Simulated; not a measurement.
`[AlH2][C@H]1[SiH2][Si@@H]1S` + `[NH2][AlH2]` → `[AlH2][NH][AlH2]` + `S[SiH]1C[SiH2]1`  (ligand exchange at the Al–C bond)

Isolated molecules relaxed with PBE0-D4/def2-TZVP; ΔE leaves out vibrations. CCSD(T)/CBS is the MP2 limit (def2-TZVPP, def2-QZVPP) plus CCSD(T) − MP2 in def2-TZVPP, frozen cores. This one scheme is used for every species. Functionals use def2-TZVPP. B3LYP here is the variant with VWN-RPA as its local correlation; programs differ in this. Each species was taken in one conformer, which may not be the lowest.

```csv
level,ΔE (kJ/mol),difference from CCSD(T)/CBS
PBE-D4,-49.5,3.5
r2SCAN-D4,-54.2,-1.2
B3LYP-D4,-57.4,-4.4
ωB97X-V,-56.2,-3.2
ωB97M-V,-55.1,-2.1
B2PLYP,-60.4,-7.4
r2SCAN,-55.2,-2.2
PBE0,-53.0,0.0
HF/def2-TZVPP,-66.7,-13.7
SCS-MP2/def2-TZVPP,-57.8,-4.8
CCSD/def2-TZVPP,-58.2,-5.2
CCSD(T)/def2-TZVPP,-56.0,-3.0
HF/def2-QZVPP,-67.0,-14.0
MP2/def2-QZVPP,-52.5,0.5
MP2/CBS(def2),-51.0,2.0
CCSD/CBS(def2),-55.1,-2.1
CCSD(T)/CBS,-53.0,0
```

Largest T1 diagnostic among the species: 0.013.

The D4 term adds +5.3 kJ/mol with B3LYP and +3.1 kJ/mol with PBE0; it sums over pairs of atoms, weighted by their polarisabilities, and B3LYP, whose exchange is more repulsive, gets the larger term. In def2-TZVPP, CCSD(T) changes the Hartree–Fock value by +10.6 kJ/mol (the triples alone add +2.1 kJ/mol) and MP2 changes it by +12.6 kJ/mol.

CCSD(T)/CBS has its own doubt, a few kJ/mol and more with outer-core shells, so smaller differences from it don't rank the levels.

Wall-clock times of runs on species here (6 to 12 atoms): PBE-D4/def2-TZVPP single point (4 runs), 1.7 to 3.9 s each; CCSD(T)/def2-TZVPP single point (4 runs), 8 s to 4.6 min each. They ran on 2 to 4 threads of various AMD EPYC, Arm Neoverse and Intel Xeon processors (where recorded). Some hosts were shared, and the program was a development build.
